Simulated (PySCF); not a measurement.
**Core levels of Mo(OH)F5 (SMILES [OH][Mo]([F])([F])([F])([F])[F])**

Bonds: Mo1-O2 1.799 Å, Mo1-F4 1.825 Å, Mo1-F5 1.829 Å, Mo1-F6 1.830 Å, Mo1-F7 1.830 Å, Mo1-F8 1.829 Å. O2 carries H3.

Method: core levels at PBE0/pcJ-1 (dyall-v2z on Mo), gas phase, Gaussian nuclear model, PBE0-D3(BJ)/def2-SVP geometry; PySCF 2.14.0.

Spinor energies are not binding energies: they lack relaxation and carry the functional's self-interaction error, while the splittings of deep shells compare well with spectra.

Q: List the spinor energies −ε of Mo1 between 25 eV and 9 keV with their spin–orbit splittings (2c X2C, spin–orbit coupling included (SNSO)).

A: 
```json
{"shell": "2s", "−ε (eV)": "2834.8", "splitting (eV)": ""}
{"shell": "2p1/2", "−ε (eV)": "2606.0", "splitting (eV)": "106.31"}
{"shell": "2p3/2", "−ε (eV)": "2499.7", "splitting (eV)": ""}
{"shell": "3s", "−ε (eV)": "498.2", "splitting (eV)": ""}
{"shell": "3p1/2", "−ε (eV)": "410.9", "splitting (eV)": "17.76"}
{"shell": "3p3/2", "−ε (eV)": "393.1", "splitting (eV)": ""}
{"shell": "3d3/2", "−ε (eV)": "239.00", "splitting (eV)": "3.29"}
{"shell": "3d5/2", "−ε (eV)": "235.70", "splitting (eV)": ""}
{"shell": "4s", "−ε (eV)": "76.34", "splitting (eV)": ""}
{"shell": "4p1/2", "−ε (eV)": "50.59", "splitting (eV)": "2.59"}
{"shell": "4p3/2", "−ε (eV)": "48.00", "splitting (eV)": ""}
```

Q: What binding energies does ΔSCF with one localised hole give?

A: 
```json
{"atom": "Mo1", "line": "3d5/2", "binding energy (eV)": "242.66", "−ε less binding energy (eV)": "-6.96", "partner line (eV)": "3d3/2 245.96"}
```

−ε falls short of the binding energy where the functional's self-interaction lifts the orbital by more than relaxation lowers the ion. The partner line adds the orbital splitting. Absolute values are off by a few eV, shifts between compounds are better.

Run time: the PySCF run behind this (8 atoms in its input) took 5 min (wall time) on one thread of Arm Neoverse V1, with a peak memory of 1.5 GiB. The host was shared with other jobs, which can slow a run.
